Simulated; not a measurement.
Total energies of Ca tetraazaporphyrin (C16H8CaN8) from the program at B97M-V/def2-TZVP, gas phase (1 Eh = 27.2114 eV = 2625.5 kJ/mol). The reference geometry is relaxed at PBE-D4/def2-SVP.

| atom | x (Å) | y (Å) | z (Å) |
| --- | --- | --- | --- |
| C1 | 0.901 | 3.621 | -1.955 |
| C2 | 1.155 | 3.996 | -0.661 |
| C3 | 1.150 | 2.771 | 0.145 |
| N4 | 1.220 | 2.779 | 1.484 |
| C5 | 0.982 | 1.715 | 2.262 |
| C6 | 0.809 | 1.813 | 3.716 |
| C7 | 0.416 | 0.574 | 4.153 |
| C8 | 0.346 | -0.290 | 2.970 |
| N9 | -0.149 | -1.536 | 3.006 |
| C10 | -0.447 | -2.265 | 1.921 |
| C11 | -1.226 | -3.507 | 1.986 |
| C12 | -1.480 | -3.882 | 0.692 |
| C13 | -0.860 | -2.873 | -0.173 |
| N14 | -1.036 | -2.844 | -1.501 |
| C15 | -0.690 | -1.817 | -2.290 |
| C16 | -1.127 | -1.701 | -3.686 |
| C17 | -0.734 | -0.462 | -4.123 |
| C18 | -0.054 | 0.188 | -2.997 |
| N19 | 0.333 | 1.471 | -3.023 |
| C20 | 0.738 | 2.163 | -1.949 |
| N21 | 0.952 | 1.686 | -0.677 |
| N22 | 0.001 | -0.683 | -1.934 |
| N23 | -0.201 | -1.949 | 0.605 |
| N24 | 0.749 | 0.419 | 1.862 |
| H25 | 0.776 | 4.248 | -2.845 |
| H26 | 1.287 | 5.002 | -0.246 |
| H27 | 0.930 | 2.741 | 4.286 |
| H28 | 0.141 | 0.252 | 5.164 |
| H29 | -1.560 | -3.972 | 2.920 |
| H30 | -2.072 | -4.727 | 0.320 |
| H31 | -1.706 | -2.469 | -4.212 |
| H32 | -0.916 | 0.020 | -5.090 |
| Ca33 | 1.371 | -0.481 | -0.130 |

```tsv
state	geometry	energy (Eh)
charge 0 singlet	reference	-1730.44282
charge 1 doublet	reference	-1730.18528
charge -1 doublet	reference	-1730.50681
free C atom (triplet)	–	-37.85881
free N atom (quartet)	–	-54.59822
free H atom (doublet)	–	-0.50030
free Ca atom (singlet)	–	-677.37981
```

Single mean-field runs in def2-TZVP are fitted with def2-universal-jkfit.

Question: Work out the vertical ionisation energy to the doublet.

Answer: E(charge 1 doublet) − E(charge 0 singlet) = -1730.18528 − (-1730.44282) = 0.25754 Eh = 7.01 eV. For comparison, −ε of the highest occupied level is 5.31 eV at this level, 1.70 eV less.

Question: Work out the vertical electron affinity, to the doublet.

Answer: E(charge 0 singlet) − E(charge -1 doublet) = -1730.44282 − (-1730.50681) = 0.06399 Eh = 1.74 eV. The basis lacks diffuse functions, which makes affinities too small.

Question: Give the fundamental gap IE − EA, the Mulliken electronegativity (IE + EA)/2 and the hardness (IE − EA)/2.

Answer: From the values in Eh: IE − EA = 0.25754 − 0.06399 = 0.19355 Eh = 5.27 eV; (IE + EA)/2 = 4.37 eV; (IE − EA)/2 = 2.63 eV. The HOMO–LUMO gap of the same run is 1.87 eV, 3.40 eV smaller than the fundamental gap.

Question: What is the binding energy per atom against free atoms?

Answer: Atoms: 16 × (-37.85881) + 8 × (-54.59822) + 8 × (-0.50030) + 1 × (-677.37981) = -1723.90893 Eh. Binding: -1723.90893 − (-1730.44282) = 6.53389 Eh = 177.80 eV, or 5.39 eV for each of 33 atoms (no zero-point energy, no counterpoise term).

Time and hardware: 3 timed runs behind this (B97M-V/def2-TZVP single point; inputs of 33 atoms) took 6 to 20 s of wall time each, on one NVIDIA H100 GPU, with 4 threads of AMD EPYC 7R13. Launch command: `dft run in.yaml --threads 4 --pin off --events-out ev --progress --plain --max-ram 46080MiB --backend cuda --devices 0, --max-vram 37GiB`. The hosts and some GPUs were shared with other jobs. The program was a development build.
